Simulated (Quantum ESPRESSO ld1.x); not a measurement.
Question: All-electron atom: Cf7+ in [Rn] 5f5. Method: scalar-relativistic Kohn-Sham, revPBE, spin-unpolarised, spherical densities, point nucleus; computed with ld1.x of Quantum ESPRESSO 7.5. Some entries of the table are withheld. Estimate them.

| orbital | occ. | eigenvalue (eV) | <1/r> (bohr^-1) |
|---|---|---|---|
| 1s | 2 | -135948 | 139.0 |
| 2s | 2 | -26142.2 | 32.76 |
| 2p | 6 | -21175.7 | 26.20 |
| 3s | 2 | -6814.48 | 11.98 |
| 3p | 6 | -5457.69 | 10.16 |
| 3d | 10 | -4403.82 | 9.354 |
| 4s | 2 | -1879.94 | 5.245 |
| 4p | 6 | -1438.37 | 4.522 |
| 4d | 10 | -1037.05 | 4.081 |
| 4f | 14 | (1) | 3.744 |
| 5s | 2 | (2) | 2.420 |
| 5p | 6 | (3) | 2.068 |
| 5d | 10 | -233.122 | 1.752 |
| 6s | 2 | -151.592 | (4) |
| 6p | 6 | -112.484 | 0.9111 |
| 5f | 5 | -104.187 | 1.312 |

Answer: 
(1) 4f eigenvalue (eV): -626.305
(2) 5s eigenvalue (eV): -511.989
(3) 5p eigenvalue (eV): -370.685
(4) 6s <1/r> (bohr^-1): 1.101

Timing: the run behind this took 0.9 s (wall time) on one thread of Intel Xeon at 2.6 GHz. The host was shared with other jobs.
